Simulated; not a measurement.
Values are calculated unless marked as measured or tabulated.
Species: the thorium ion Th3+. Configuration: [Rn] 5f1. Code: a radial shooting solver on a logarithmic mesh with Libxc functionals. Model: Dirac Kohn-Sham, OLYP, spin-unpolarised, spherical densities, finite nucleus; open shells fill j = l - 1/2 first; Fermi nuclear charge, rms radius 5.7848 fm.

Unscreened Slater integrals over Kohn-Sham orbitals (cm^-1). Large and small components are both included. Empty in this configuration: 5f7/2.

| integral | value |
|---|---|
| F0(5f5/2,5f5/2) | 128630 |
| F2(5f5/2,5f5/2) | 63037 |
| F4(5f5/2,5f5/2) | 40614 |
| F0(5f5/2,6p3/2) | 111350 |
| F2(5f5/2,6p3/2) | 52247 |
| G2(5f5/2,6p3/2) | 38413 |
| G4(5f5/2,6p3/2) | 27841 |
| F0(5f5/2,6p1/2) | 119820 |
| G2(5f5/2,6p1/2) | 47045 |
| F0(5f5/2,6s1/2) | 127380 |
| G3(5f5/2,6s1/2) | 43937 |
| F0(5f5/2,5f7/2) | 127130 |
| F2(5f5/2,5f7/2) | 62240 |
| F4(5f5/2,5f7/2) | 40079 |
| G2(5f5/2,5f7/2) | 62189 |
| G4(5f5/2,5f7/2) | 40052 |
| G6(5f5/2,5f7/2) | 29177 |
| F0(6p3/2,6p3/2) | 102570 |
| F2(6p3/2,6p3/2) | 56425 |
| F0(6p3/2,6p1/2) | 108030 |
| G2(6p3/2,6p1/2) | 56582 |
| F0(6p3/2,6s1/2) | 112470 |
| G1(6p3/2,6s1/2) | 67759 |
| F0(6p3/2,5f7/2) | 110470 |
| F2(6p3/2,5f7/2) | 52334 |
| G2(6p3/2,5f7/2) | 39208 |
| G4(6p3/2,5f7/2) | 28301 |
| F0(6p1/2,6p1/2) | 114930 |
| F0(6p1/2,6s1/2) | 120700 |
| G1(6p1/2,6s1/2) | 82956 |
| F0(6p1/2,5f7/2) | 118710 |
| G4(6p1/2,5f7/2) | 33726 |
| F0(6s1/2,6s1/2) | 127750 |
| F0(6s1/2,5f7/2) | 126030 |
| G3(6s1/2,5f7/2) | 43979 |
| F0(5f7/2,5f7/2) | 125670 |
| F2(5f7/2,5f7/2) | 61505 |
| F4(5f7/2,5f7/2) | 39591 |
| F6(5f7/2,5f7/2) | 28835 |

Cost: the calculation behind this took 0.17 s (wall time) on one thread (processor not recorded).
